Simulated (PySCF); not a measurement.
17O chemical shifts

- GIAO PBE0/pcSseg-1 shieldings
- GFN2-xTB structure
- program: PySCF
- one conformer, equivalent nuclei averaged, isolated molecule, no relativistic terms

Shieldings were converted by a linear fit to measured shifts: 17O: δ = 266.70 − 0.911σ (rms 10.7 ppm, 155 shifts, 12.2 ppm with the 3 outliers that the fit left out vs liquid water, solution or neat liquid). Occasional misses reach two or three times the rms, and more in compound classes unlike the fitted ones.

(1) Give the 17O shifts of `COC(=O)c1oc([SiH3])cp1`.

(2) Order these by 17O shift, lowest first.
A. C[C@@H]1CC[S@]1=O
B. C=C[Si@@H]1OCCS1
C. CC(=O)[C@@H]1C[C@]1([SiH3])CC#N
D. CC(C)(F)C(=O)Cl

## Answers

(1) 
```tsv
compound	environment	δ (ppm)
[CH3:1][O:2][C:3](=[O:4])[c:5]1[o:6][c:7]([SiH3:8])[cH:9][p:10]1	O4: ester carbonyl oxygen	323.9
[CH3:1][O:2][C:3](=[O:4])[c:5]1[o:6][c:7]([SiH3:8])[cH:9][p:10]1	O6: aromatic ring oxygen	306.4
[CH3:1][O:2][C:3](=[O:4])[c:5]1[o:6][c:7]([SiH3:8])[cH:9][p:10]1	O2: ester alkoxy oxygen	119.5
```

(2) B (0.0 ppm, oxygen bonded to C, Si, in a 5-membered ring), A (77.7 ppm, S=O oxygen), D (495.9 ppm, carbonyl oxygen), C (543.0 ppm, ketone oxygen).

Run times: 5 timed runs behind this (PBE0/pcSseg-1 NMR shielding; inputs of 13 to 21 atoms) needed 15 to 96 s of wall time each (median 48 s), on one thread of Arm Neoverse N1 or Arm Neoverse V1 (where recorded). Some hosts were shared with other jobs, which can slow a run.
